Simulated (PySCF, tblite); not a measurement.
Isomers of C5H8NO2 (doublet state). Computed with GFN2-xTB (tblite): harmonic, unscaled wavenumbers at the GFN2-xTB geometry, gas phase. Errors from tens to a few hundred cm⁻¹ against measured bands are possible. One conformer each. Open shells enter through the occupations alone, without spin polarisation, and single modes of such species can be off by tens of per cent.

Electronic energies: B3LYP/pcH-1 single points on the GFN2-xTB geometries (PySCF, gas phase).

```csv
SMILES,"electronic energy, lowest = 0 (kJ/mol)"
C[N]C(=O)[C@H](C)C=O,124.3
CO[C@@H]1[CH][C@H]1C(N)=O,150.8
CNC(=O)[C@H]1[CH]OC1,97.4
NC(=O)[C@@H]1C[CH]OC1,0.0
[CH2]NC(=O)C1COC1,96.7
```

**Question.** How do GFN2-xTB zero-point energies change the relative energies?

**Answer.** 
```json
{"SMILES": "NC(=O)[C@@H]1C[CH]OC1", "ZPE (kJ/mol)": "329.8", "of it from modes above 1550 cm⁻¹": "158.0", "electronic (kJ/mol)": "0.0", "with ZPE, lowest = 0 (kJ/mol)": "0.0", "lowest mode (cm⁻¹)": "59", "rings": "1"}
{"SMILES": "[CH2]NC(=O)C1COC1", "ZPE (kJ/mol)": "328.0", "of it from modes above 1550 cm⁻¹": "157.0", "electronic (kJ/mol)": "96.7", "with ZPE, lowest = 0 (kJ/mol)": "94.9", "lowest mode (cm⁻¹)": "90", "rings": "1"}
{"SMILES": "CNC(=O)[C@H]1[CH]OC1", "ZPE (kJ/mol)": "326.7", "of it from modes above 1550 cm⁻¹": "155.8", "electronic (kJ/mol)": "97.4", "with ZPE, lowest = 0 (kJ/mol)": "94.3", "lowest mode (cm⁻¹)": "49", "rings": "1"}
{"SMILES": "C[N]C(=O)[C@H](C)C=O", "ZPE (kJ/mol)": "319.9", "of it from modes above 1550 cm⁻¹": "163.5", "electronic (kJ/mol)": "124.3", "with ZPE, lowest = 0 (kJ/mol)": "114.4", "lowest mode (cm⁻¹)": "62", "rings": "0"}
{"SMILES": "CO[C@@H]1[CH][C@H]1C(N)=O", "ZPE (kJ/mol)": "321.4", "of it from modes above 1550 cm⁻¹": "159.7", "electronic (kJ/mol)": "150.8", "with ZPE, lowest = 0 (kJ/mol)": "142.3", "lowest mode (cm⁻¹)": "47", "rings": "1"}
```

The zero-point energies span 9.9 kJ/mol, from `C[N]C(=O)[C@H](C)C=O` to `NC(=O)[C@@H]1C[CH]OC1`. The lowest isomer stays, but the order above it changes.

**Question.** And how do the electronic energies of GFN2-xTB itself compare?

**Answer.** `NC(=O)[C@@H]1C[CH]OC1` 0.0; `[CH2]NC(=O)C1COC1` 74.9; `CNC(=O)[C@H]1[CH]OC1` 82.5; `C[N]C(=O)[C@H](C)C=O` 64.9; `CO[C@@H]1[CH][C@H]1C(N)=O` 162.2 kJ/mol, lowest = 0. Against the energies above, taken from the same isomer `NC(=O)[C@@H]1C[CH]OC1`, the largest difference is 59.4 kJ/mol.

**Question.** What do entropy and thermal enthalpy add at 298.15 K and 1 bar (rigid rotor, harmonic oscillator, one conformer each)?

**Answer.** 
```tsv
SMILES	point group	symmetry number	S (J/(mol K))	H − H(0) (kJ/mol)	ZPE + H − H(0) − TS (kJ/mol)
NC(=O)[C@@H]1C[CH]OC1	C1	1	369.4	23.25	242.9
[CH2]NC(=O)C1COC1	Cs	1	374.8	23.96	240.3
CNC(=O)[C@H]1[CH]OC1	C1	1	387.5	25.01	236.2
C[N]C(=O)[C@H](C)C=O	C1	1	402.4	27.91	227.9
CO[C@@H]1[CH][C@H]1C(N)=O	C1	1	398.8	26.57	229.1
```

S holds R ln(2S + 1) for the spin.

Wall times with 16 atoms in the input: PySCF (5 runs), 58 to 88 s each. They ran on one thread of Arm Neoverse V1 or Arm Neoverse V2. The hosts were shared, so the times are rough.
